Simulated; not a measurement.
Reactions of `O[SiH](O)S[SiH](O)Cl`.

Isolated molecules relaxed with PBE0-D4/def2-TZVP; ΔE leaves out vibrations. CBS: MP2 limit from def2 TZ/QZ plus the TZ coupled-cluster correction, frozen cores. This one scheme is used for every species, atoms too. DFT in def2-TZVPP. No spin–orbit coupling; open shells (•) take unrestricted orbitals. Spin–orbit coupling would lower the free atoms: a little for Cl, O, S, Si. Bonds to Ge are less sure, by a few kJ/mol each and by 10 to 20 or more in all where they break to atoms, as the def2 sets lack core-valence functions. Scalar relativity is left out up to krypton. Each species was taken in one conformer, which may not be the lowest.

```tsv
reaction	CCSD(T)/CBS(def2) (eV)
`O[SiH](O)S[SiH](O)Cl` + `N[SiH2]F` → `O[SiH](O)N[SiH2]F` + `O[SiH](S)Cl`	-0.02
`O[SiH](O)S[SiH](O)Cl` + H₂ → `O[SiH](O)S[SiH2]Cl` + H₂O	0.91
`O[SiH](O)S[SiH](O)Cl` → `O[SiH](O)S` + `O[Si]Cl`	2.20
`O[SiH](O)S[SiH](O)Cl` → Cl• + 5 H• + 3 O• + S• + 2 Si•	?
`O[SiH](O)S[SiH](O)Cl` + H₂ → `O[SiH2]O` + `O[SiH](S)Cl`	0.62
`O[SiH](O)S[SiH](O)Cl` + `C=C[SiH2]O` → `C=C[Si@H](O)[Si@@H](O)Cl` + `O[SiH](O)S`	0.92
`O[SiH](O)S[SiH](O)Cl` + H₂O → `O[SiH](O)S[SiH](O)O` + HCl	-0.09
`O[SiH](O)S[SiH](O)Cl` + `[NH2][GeH2][OH]` → `[OH][GeH2][NH][SiH](O)O` + `O[SiH](S)Cl`	-0.25
`O[SiH](O)S[SiH](O)Cl` + H₂ → `O[SiH2]S[SiH](O)O` + HCl	?
`O[SiH](O)S[SiH](O)Cl` + `N[SiH](F)F` → `O[SiH](O)N[SiH](F)F` + `O[SiH](S)Cl`	?
```

Question: Fill in the missing values. (Estimate.)

Answer: Computed: `O[SiH](O)S[SiH](O)Cl` → Cl• + 5 H• + 3 O• + S• + 2 Si•: +47.00 eV; `O[SiH](O)S[SiH](O)Cl` + H₂ → `O[SiH2]S[SiH](O)O` + HCl: +0.88 eV; `O[SiH](O)S[SiH](O)Cl` + `N[SiH](F)F` → `O[SiH](O)N[SiH](F)F` + `O[SiH](S)Cl`: -0.03 eV.

Largest T1 diagnostic: 0.014, for `O[Si]Cl`.

Wall times of runs on species here (2 to 14 atoms): PBE0-D4/def2-TZVPP single point (19 runs), 0.05 to 15 s each on 2 to 4 threads, plus one NVIDIA H100 GPU for 7 of the runs; PBE0-D4/def2-TZVP vibrational analysis (12 runs), 0.15 s to 4 min each on 2 to 4 threads, plus one NVIDIA H100 GPU for one of the runs. They ran on AMD EPYC 7R13 or Arm Neoverse V1 (where recorded). Some hosts and some GPUs were shared, so the times are rough. The program was a development build.
